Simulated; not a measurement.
Exchange energies: the exact (Fock) value of the Kohn-Sham orbitals and density-functional approximations, as 100 (|E| - |E exact|)/|E exact|, negative where the magnitude is too small. Species: Ga20+ [Ne] 3s1; Cs+ [Xe]. Calculated with a radial shooting solver on a logarithmic mesh with Libxc functionals: non-relativistic Kohn-Sham, PBE, spin-polarised, spherical densities, point nucleus. Every spin shell is full or empty, so the densities are truly spherical. Functionals are evaluated on that one density, not self-consistently.

functional          Ga20+       Cs+
exact (hartree)  -50.2423  -183.955
LDA                 -7.99     -4.69
PBE                 -0.77     -0.44
PBEsol              -3.61     -2.21
revPBE              -0.32     -0.31
RPBE                -0.20     -0.26
PW91                -0.36     -0.02
PW86                +0.16     -0.25
AM05                -6.94     -4.39
SOGGA               -3.66     -2.22
revTPSS             -0.73     -0.95
SCAN                +0.21     +0.14
r2SCAN              -0.09     -0.14
TASK                -2.70     -2.20

Of two timed runs behind this, the shorter took 0.16 s of wall time and the longer 0.33 s, on one thread (processor not recorded).
